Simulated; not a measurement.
Energy difference R1 → P1 + P2, each structure at its B3LYP-D3(BJ)/def2-SVP stationary point, reached from a drawn start (curvature not checked).
R1: C4F8 (SMILES FC1(F)C(F)(F)C(F)(F)C1(F)F), charge 0, multiplicity 1.
P1: C4F7 (SMILES F[C]1C(F)(F)C(F)(F)C1(F)F), charge 0, multiplicity 2.
P2: F atom, charge 0, multiplicity 2.

P less R. No zero-point or thermal terms; singlets are restricted closed shells; open shells are unrestricted; no spin–orbit coupling.

Correlated levels freeze the cores.

Codes used: the program with Gaussian orbitals. All values are computed, each at the level named.

| level | reaction energy (eV) |
|---|---|
| HF/cc-pVQZ | 3.222 |
| SVWN5/def2-TZVPP | 6.091 |
| r2SCAN/def2-TZVPP | 4.850 |
| PBE0/def2-TZVPP | 4.812 |
| wB97M-V/def2-TZVPP | 5.047 |
| MP2/cc-pVDZ | 4.942 |
| MP2/cc-pVTZ | 5.276 |
| SCS-MP2/cc-pVQZ | … |
| CCSD(T)/cc-pVDZ | … |

Task: What belongs in the gaps?

Result: 
- SCS-MP2/cc-pVQZ, reaction energy (eV): 5.210
- CCSD(T)/cc-pVDZ, reaction energy (eV): 4.648
